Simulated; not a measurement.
Isoelectronic series with 52 electrons, each ion in its NIST ground configuration. All-electron calculation, Dirac Kohn-Sham, BLYP, spin-unpolarised, spherical densities, point nucleus; open shells are shared between the two j in proportion to 2j + 1. Program: a radial shooting solver on a logarithmic mesh with Libxc functionals. Total energies (hartree) and orbital eigenvalues (eV):

ion            configuration  E (hartree)      4d5/2      4d3/2      4p3/2
Te         [Kr] 4d10 5s2 5p4  -6797.46034   -40.7882   -42.2574  -111.0366
Nd8+   [Kr] 4d10 4f2 5s2 5p2   -9614.4295  -233.2648  -237.4147  -338.3397
Er16+          [Kr] 4d10 4f6  -13013.4176  -512.6667  -521.4179  -655.5902
Os24+          [Kr] 4d10 4f6  -17033.4040  -935.1093  -952.2953  -1122.787
Po32+          [Kr] 4d10 4f6  -21723.2298  -1471.003  -1501.564  -1709.531
U40+           [Kr] 4d10 4f6  -27156.9258  -2118.770  -2169.293  -2415.866
Fm48+          [Kr] 4d10 4f6  -33442.8206  -2878.059  -2957.080  -3243.492

Time and hardware: 7 timed runs behind this took 0.13 to 0.19 s of wall time each (median 0.15 s), on one thread (processor not recorded).
